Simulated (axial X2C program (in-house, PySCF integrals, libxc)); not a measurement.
## Outer orbitals of RaH⁺ at 2.220 Å, PBE0

Computed with an in-house relativistic program for diatomic molecules. Spin-free means the one-electron spin-free X2C Hamiltonian; two-component (2c) means X2C with spin–orbit coupling and atomic mean-field two-electron Coulomb and Gaunt terms, so the difference of the two also holds small scalar two-electron terms. Basis: Ra dyall-cv3z [15s17p11d7f1g], H dyall-v3z [6s2p1d] (cores contracted in-house); Gaussian nuclei, density fitting, unrestricted open shells. Masses: Ra 226.025 u, H 1.008 u.

The distance is close to the 2c PBE0 minimum; the highest filled and lowest empty levels are listed.

Spin-free orbitals, state M_S = 0, Λ = 0 (closed shell) (Löwdin shares):

```csv
symmetry,occupied,ε (eV),atomic character
π+α,yes,-23.45,100% Ra p
π-α,yes,-23.45,100% Ra p
σα,yes,-23.21,"95% Ra p, 3% H s, 2% H p"
σα,yes,-10.29,"57% H s, 20% Ra d, 16% Ra s"
σα,no,-6.23,"68% Ra s, 21% Ra d, 8% Ra p"
δ+α,no,-4.95,100% Ra d
δ-α,no,-4.95,100% Ra d
π-α,no,-4.82,"94% Ra d, 4% Ra p"
π+α,no,-4.82,"94% Ra d, 4% Ra p"
```

One partner of each degenerate Kramers or spin pair is listed.

Spinors with spin–orbit coupling (state Ω = 0):

| ω | occupied | ε (eV) | atomic character | λ mixture |
| --- | --- | --- | --- | --- |
| 1/2 | yes | -27.43 | 99% Ra p | 69% π, 31% σ |
| 3/2 | yes | -21.79 | 100% Ra p | 100% π |
| 1/2 | yes | -21.66 | 95% Ra p, 3% H s | 69% σ, 31% π |
| 1/2 | yes | -10.32 | 57% H s, 20% Ra d, 16% Ra s | 100% σ |
| 1/2 | no | -6.27 | 68% Ra s, 20% Ra d, 8% Ra p | 100% σ |
| 3/2 | no | -5.11 | 99% Ra d | 91% δ, 9% π |
| 1/2 | no | -4.95 | 85% Ra d, 12% Ra p | 93% π, 7% σ |
| 5/2 | no | -4.86 | 100% Ra d | 100% δ |

One partner of each degenerate Kramers or spin pair is listed.

Mulliken charges and populations of the two-component result (they depend on the basis, above all on diffuse functions):

Ra 1.35 e (s 12.30 p 29.99 d 30.33 f 14.03), H -0.35 e (s 1.33 p 0.01).

One determinant describes the state; a PBE0 search over occupations chose it and may have missed a lower one.

Cost: 3 timed runs behind this (inputs of 2 atoms) needed 3 to 26 s of wall time each, on one thread of AMD EPYC 7B13 (Zen 3). The hosts were shared with other jobs, which can slow a run.
